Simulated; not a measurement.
MnN tetracyanoporphyrin (C₂₄H₈MnN₉). The state is a triplet with charge 0. Geometry r2SCAN-D4/def2-SVP; atoms count from 1.

```tsv
atom	x (Å)	y (Å)	z (Å)
N1	-4.977	-1.672	2.976
C2	-4.015	-1.350	2.401
C3	-2.836	-0.956	1.696
C4	-2.930	-0.864	0.293
C5	-4.120	-1.163	-0.467
C6	-3.801	-0.966	-1.780
C7	-2.419	-0.550	-1.807
N8	-1.904	-0.497	-0.538
C9	-1.698	-0.255	-2.981
C10	-2.404	-0.358	-4.220
N11	-2.979	-0.443	-5.230
C12	-0.340	0.119	-3.047
C13	0.376	0.377	-4.274
C14	1.655	0.695	-3.915
C15	1.704	0.628	-2.473
N16	0.483	0.272	-1.963
C17	2.857	0.879	-1.703
C18	4.044	1.247	-2.410
N19	5.011	1.546	-2.987
C20	2.951	0.786	-0.299
C21	4.161	1.015	0.455
C22	3.841	0.818	1.768
C23	2.440	0.472	1.800
N24	1.916	0.454	0.534
C25	1.719	0.178	2.975
C26	2.432	0.255	4.211
N27	3.014	0.316	5.219
C28	0.362	-0.199	3.041
C29	-0.335	-0.529	4.261
C30	-1.614	-0.847	3.902
C31	-1.683	-0.707	2.467
N32	-0.471	-0.316	1.959
H33	-5.068	-1.490	-0.040
H34	-4.430	-1.098	-2.660
H35	-0.052	0.310	-5.273
H36	2.499	0.945	-4.557
H37	5.125	1.280	0.022
H38	4.487	0.887	2.642
H39	0.110	-0.525	5.255
H40	-2.441	-1.160	4.539
Mn41	-0.138	0.505	0.042
N42	-0.535	1.964	0.164
```

Single mean-field runs in def2-SVP are fitted with def2-universal-jkfit. The charge 0 triplet is spin-contaminated (final ⟨S²⟩ up to 2.64, 2.00 for a pure state). At PBE0-D4/def2-SVP a singlet of charge 0 lies 0.64 eV below the triplet, each at its own geometry.

Question: Estimate the Mulliken populations of the heavy atoms from the PBE0/def2-SVP orbitals of the program.

Answer: 
```tsv
atom	charge (e)	spin (α − β)	d electrons
N1	0.03	0.00	–
C2	-0.16	0.00	–
C3	-0.05	0.00	–
C4	0.13	0.01	–
C5	0.01	0.00	–
C6	0.01	0.00	–
C7	0.13	0.01	–
N8	-0.40	0.01	–
C9	-0.05	0.00	–
C10	-0.16	0.00	–
N11	0.03	0.00	–
C12	0.13	0.01	–
C13	0.01	0.00	–
C14	0.01	0.00	–
C15	0.13	0.01	–
N16	-0.40	0.01	–
C17	-0.05	0.00	–
C18	-0.16	0.00	–
N19	0.03	0.00	–
C20	0.13	0.01	–
C21	0.01	0.00	–
C22	0.01	0.00	–
C23	0.13	0.01	–
N24	-0.40	0.01	–
C25	-0.05	0.00	–
C26	-0.16	0.00	–
N27	0.03	0.00	–
C28	0.13	0.01	–
C29	0.01	0.00	–
C30	0.01	0.00	–
C31	0.13	0.01	–
N32	-0.40	0.01	–
Mn41	0.88	3.19	5.16
N42	-0.14	-1.30	–
```
Mulliken values depend strongly on the basis.

Question: Where does the spin sit?

Answer: Summed by element: N -1.25, C 0.06, H 0.00, Mn 3.19, of 2 unpaired in all. Largest on single atoms: Mn41 3.19, N42 -1.30, N32 0.01.

Question: And the Mayer bond orders between heavy atoms (over 0.3, the first 40 of 41)?

Answer: N8–Mn41 0.48 (2.11 Å); N16–Mn41 0.48 (2.11 Å); N24–Mn41 0.48 (2.11 Å); N32–Mn41 0.48 (2.11 Å); Mn41–N42 2.32 (1.52 Å); N1–C2 2.94 (1.17 Å); C2–C3 1.12 (1.43 Å); C3–C4 1.27 (1.41 Å); C3–C31 1.27 (1.41 Å); C4–C5 1.17 (1.44 Å); C4–N8 1.26 (1.37 Å); C5–C6 1.54 (1.37 Å); C6–C7 1.17 (1.44 Å); C7–N8 1.26 (1.37 Å); C7–C9 1.27 (1.41 Å); C9–C10 1.12 (1.43 Å); C9–C12 1.27 (1.41 Å); C10–N11 2.94 (1.17 Å); C12–C13 1.17 (1.44 Å); C12–N16 1.26 (1.37 Å); C13–C14 1.54 (1.37 Å); C14–C15 1.17 (1.44 Å); C15–N16 1.26 (1.37 Å); C15–C17 1.27 (1.41 Å); C17–C18 1.12 (1.43 Å); C17–C20 1.27 (1.41 Å); C18–N19 2.94 (1.17 Å); C20–C21 1.17 (1.44 Å); C20–N24 1.26 (1.37 Å); C21–C22 1.54 (1.37 Å); C22–C23 1.17 (1.44 Å); C23–N24 1.26 (1.37 Å); C23–C25 1.27 (1.41 Å); C25–C26 1.12 (1.43 Å); C25–C28 1.27 (1.41 Å); C26–N27 2.94 (1.17 Å); C28–C29 1.17 (1.44 Å); C28–N32 1.26 (1.37 Å); C29–C30 1.54 (1.37 Å); C30–C31 1.17 (1.44 Å).
